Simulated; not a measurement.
Start from `NC(N)O` and change one atom or group to get `N[CH](O)[GeH2][F]`.

PBE0-D4/def2-TZVP geometries, multiplicity 1. Each molecule was computed in one conformer, which needn't be the lowest.

Scalar relativity is left out up to krypton.

```tsv
property	`NC(N)O`
LUMO energy (B3LYP/def2-TZVPP) / eV	0.41
LUMO energy (ωB97M-V/def2-TZVPP) / eV	2.20
HOMO–LUMO gap (ωB97M-V/def2-TZVPP) / eV	11.75
HOMO energy (ωB97M-V/def2-TZVPP) / eV	-9.56
HOMO–LUMO gap (PBE/def2-TZVPP) / eV	5.58
size of the dipole moment (B3LYP/def2-TZVPP) / D	2.09
```

(1) What does the change do to each property? (Best estimate.)

Answers

(1) The program gave:
```json
{"property": "LUMO energy (B3LYP/def2-TZVPP) / eV", "`N[CH](O)[GeH2][F]`": "-0.07", "shift": "-0.48"}
{"property": "LUMO energy (ωB97M-V/def2-TZVPP) / eV", "`N[CH](O)[GeH2][F]`": "2.02", "shift": "-0.18"}
{"property": "HOMO–LUMO gap (ωB97M-V/def2-TZVPP) / eV", "`N[CH](O)[GeH2][F]`": "11.39", "shift": "-0.36"}
{"property": "HOMO energy (ωB97M-V/def2-TZVPP) / eV", "`N[CH](O)[GeH2][F]`": "-9.37", "shift": "0.19"}
{"property": "HOMO–LUMO gap (PBE/def2-TZVPP) / eV", "`N[CH](O)[GeH2][F]`": "5.09", "shift": "-0.49"}
{"property": "size of the dipole moment (B3LYP/def2-TZVPP) / D", "`N[CH](O)[GeH2][F]`": "1.47", "shift": "-0.62"}
```

Dipoles are sizes alone; their direction can turn.

B3LYP here is the variant with VWN-RPA as its local correlation; programs differ in this.

Positive LUMOs are unbound, so they and the gaps depend on the basis.

Wall times of runs on species here (10 to 11 atoms): PBE0-D4/def2-TZVPP single point (2 runs), 2.1 to 3.9 s each on 2 to 4 threads; B97M-V/def2-TZVPP single point, 5.5 s on 2 threads; PBE0-D4/def2-TZVP relaxation (2 runs), 18 to 43 s each on 2 to 4 threads; PBE0-D4/def2-TZVP vibrational analysis, 78 s on 2 threads. They ran on AMD EPYC 9B14 or Arm Neoverse V1. The hosts were shared, so the times are rough. The program was a development build.
